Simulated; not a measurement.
Consider the ligand exchange at the Si–C bond: `CC(F)[SiH2][SiH3]` + NH₃ → `N[SiH2][SiH3]` + `CCF`.

Isolated molecules relaxed with PBE0-D4/def2-TZVP; ΔE leaves out vibrations. CCSD(T)/CBS adds triple-zeta CCSD(T) − MP2 to the extrapolated MP2 energy (def2 sets, frozen cores). This one scheme is used for every species. Each species was taken in one conformer, which may not be the lowest.

```json
{"species": "`CC(F)[SiH2][SiH3]`", "CCSD/def2-TZVPP energy (Eh)": "-759.27798"}
{"species": "NH₃", "CCSD/def2-TZVPP energy (Eh)": "-56.46834"}
{"species": "`N[SiH2][SiH3]`", "CCSD/def2-TZVPP energy (Eh)": "-636.98086"}
{"species": "`CCF`", "CCSD/def2-TZVPP energy (Eh)": "-178.78980"}
```

Q: Work out ΔE.

A: ΔE = (-636.98086) + (-178.78980) − (-759.27798) − (-56.46834) = -0.02434 Eh = -63.9 kJ/mol. CCSD(T)/CBS gives -60.0 kJ/mol.

Largest T1 diagnostic among the species: 0.012.

The D4 term adds +6.1 kJ/mol with B3LYP and +3.7 kJ/mol with PBE0; it sums over pairs of atoms, weighted by their polarisabilities, and B3LYP, whose exchange is more repulsive, gets the larger term. From PBE to PBE0 (25 % exact exchange), in def2-TZVPP and without D4, ΔE moves by −5.5 kJ/mol.

B3LYP here is the variant with VWN-RPA as its local correlation; programs differ in this.

Wall-clock times of runs on species here (4 to 14 atoms): PBE0-D4/def2-TZVPP single point (4 runs), 0.46 to 7.5 s each; PBE0-D4/def2-TZVP relaxation (4 runs), 2.4 to 42 s each. They ran on 2 to 4 threads of AMD EPYC 7R13 or Arm Neoverse V2 (where recorded). Some hosts were shared with other jobs. The program was a development build.
